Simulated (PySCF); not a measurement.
The geometry has Ih symmetry (within 0.05 Å) and had no frequency check at the DFT level, so a distortion to lower symmetry isn't ruled out.

```xyz
24

Al    -0.0017     1.3424     2.1727
Al     0.0030     1.3426    -2.1724
Al    -0.0032    -1.3428     2.1727
Al     0.0018    -1.3423    -2.1723
Al     1.3437     2.1712     0.0014
Al     1.3415    -2.1728     0.0015
Al    -1.3413     2.1725    -0.0012
Al    -1.3438    -2.1714    -0.0016
Al     2.1707    -0.0012     1.3451
Al     2.1744    -0.0009    -1.3408
Al    -2.1736     0.0011     1.3403
Al    -2.1709     0.0010    -1.3452
H     -0.0051     2.1900     3.5376
H      0.0042     2.1872    -3.5391
H     -0.0034    -2.1889     3.5385
H      0.0005    -2.1871    -3.5389
H      2.1888     3.5374     0.0028
H      2.1868    -3.5391     0.0043
H     -2.1852     3.5396     0.0001
H     -2.1901    -3.5370    -0.0031
H      3.5378    -0.0043     2.1891
H      3.5428    -0.0021    -2.1828
H     -3.5414     0.0041     2.1829
H     -3.5365     0.0009    -2.1916
```

Charge -2, multiplicity 1.

### Question
Give the Mulliken and meta-Löwdin atomic charges from CAM-B3LYP-D3(BJ)/def2-SVPD // PBE0-D3(BJ)/def2-SVP in PySCF.

### Answer

| atom | Mulliken (e) | meta-Löwdin (e) |
|---|---|---|
| Al1 | -0.15 | -0.02 |
| Al2 | -0.15 | -0.02 |
| Al3 | -0.15 | -0.02 |
| Al4 | -0.15 | -0.02 |
| Al5 | -0.15 | -0.02 |
| Al6 | -0.15 | -0.02 |
| Al7 | -0.15 | -0.02 |
| Al8 | -0.15 | -0.02 |
| Al9 | -0.15 | -0.02 |
| Al10 | -0.15 | -0.02 |
| Al11 | -0.15 | -0.02 |
| Al12 | -0.15 | -0.02 |
| H13 | -0.02 | -0.14 |
| H14 | -0.02 | -0.14 |
| H15 | -0.02 | -0.14 |
| H16 | -0.02 | -0.14 |
| H17 | -0.02 | -0.14 |
| H18 | -0.02 | -0.14 |
| H19 | -0.02 | -0.14 |
| H20 | -0.02 | -0.14 |
| H21 | -0.02 | -0.14 |
| H22 | -0.02 | -0.14 |
| H23 | -0.02 | -0.14 |
| H24 | -0.02 | -0.14 |
